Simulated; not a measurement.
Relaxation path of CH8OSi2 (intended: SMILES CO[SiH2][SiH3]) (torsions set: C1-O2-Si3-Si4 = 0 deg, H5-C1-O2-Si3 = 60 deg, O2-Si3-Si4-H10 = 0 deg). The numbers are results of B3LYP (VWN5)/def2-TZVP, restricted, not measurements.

```xyz
12

C      1.2644    -0.3723     1.0173
O      1.7117     0.0509    -0.2465
Si     0.3348     0.4119    -1.2330
Si    -1.5428     0.0505    -0.0757
H      0.6288    -1.2830     0.9393
H      0.6348     0.4305     1.4525
H      2.1137    -0.5398     1.7175
H      0.3419    -0.4710    -2.4084
H      0.3710     1.8091    -1.6948
H     -1.2011    -0.4167     1.2759
H     -2.3092     1.3019     0.0156
H     -2.3479    -0.9720    -0.7599
```
Charge 0, spin multiplicity 1.

Energy above the end point at the optimiser's evaluations (trial steps that it rejected included):

(evaluation, kcal/mol): (1, 18.25); (2, 8.69); (3, 4.00); (4, 2.77); (5, 3.20); (6, 2.43); (7, 2.33); (8, 2.32); (9, 2.02); (10, 1.31); (11, 0.59); (12, 0.64); (13, 0.36); (14, 0.29); (15, 0.21); (16, 0.07); (17, 0.04); (18, 0.03); (19, 0.01); (20, 0.01); (21, 0.00); (22, 0.00); (23, 0.00); (24, 0.00); (25, 0.00); (26, 0.00)

Distances along the way (Å):

```
evaluation  Si3–Si4  O2–Si3  C1–H7
----------  -------  ------  -----
1              2.24    1.73   1.11
6              2.38    1.64   1.09
11             2.37    1.65   1.09
16             2.36    1.65   1.09
21             2.36    1.65   1.09
26             2.36    1.65   1.09
```

Outcome: the intended bonds are there; minimum (C1). Another start of this set ends 0.60 kcal/mol lower at this level (same bonds; that end against this one: another conformation, C–O–Si–Si torsions 180° against 68°; Cs).
